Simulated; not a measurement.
`O=CB(S)Cl` + `C=C(O)F` → `C=C(F)B(S)Cl` + `O=CO`  (formal exchange of groups at a B–C bond)

Calculated with an electronic-structure code (gas phase, PBE0-D4/def2-TZVP geometries, no zero-point term in ΔE). CBS: MP2 limit from def2 TZ/QZ plus the TZ coupled-cluster correction, frozen cores. This one scheme is used for every species. Functionals use def2-TZVPP. B3LYP here is the variant with VWN-RPA as its local correlation; programs differ in this. Each species was taken in one conformer, which may not be the lowest.

Problem. Is it downhill or uphill in electronic energy at CCSD(T)/CBS, and by how much? (Estimate.)

Solution. Computed: Downhill: ΔE = -102.6 kJ/mol.

Problem. What do these levels give: PBE-D4, PBE0-D4, B3LYP-D4, ωB97X-V, PBE, PBE0, HF/def2-TZVPP, MP2/def2-TZVPP, SCS-MP2/def2-TZVPP, HF/def2-QZVPP, MP2/def2-QZVPP, MP2/CBS(def2)? (Estimate.)

Solution. The program gave: PBE-D4 -101.8, PBE0-D4 -102.8, B3LYP-D4 -103.0, ωB97X-V -102.3, PBE -99.7, PBE0 -100.9, HF/def2-TZVPP -102.8, MP2/def2-TZVPP -107.2, SCS-MP2/def2-TZVPP -103.3, HF/def2-QZVPP -102.0, MP2/def2-QZVPP -107.1, MP2/CBS(def2) -107.4 kJ/mol.

Largest T1 diagnostic among the species: 0.016.

The D4 term adds −3.4 kJ/mol with B3LYP and −1.9 kJ/mol with PBE0; it sums over pairs of atoms, weighted by their polarisabilities, and B3LYP, whose exchange is more repulsive, gets the larger term.

Wall-clock times of runs on species here (5 to 9 atoms): PBE-D4/def2-TZVPP single point (4 runs), 1.4 to 4.3 s each on 2 to 4 threads; CCSD(T)/def2-QZVPP single point, 8 min on 2 threads. They ran on various AMD EPYC and Arm Neoverse processors. The hosts were shared with other jobs. The program was a development build.
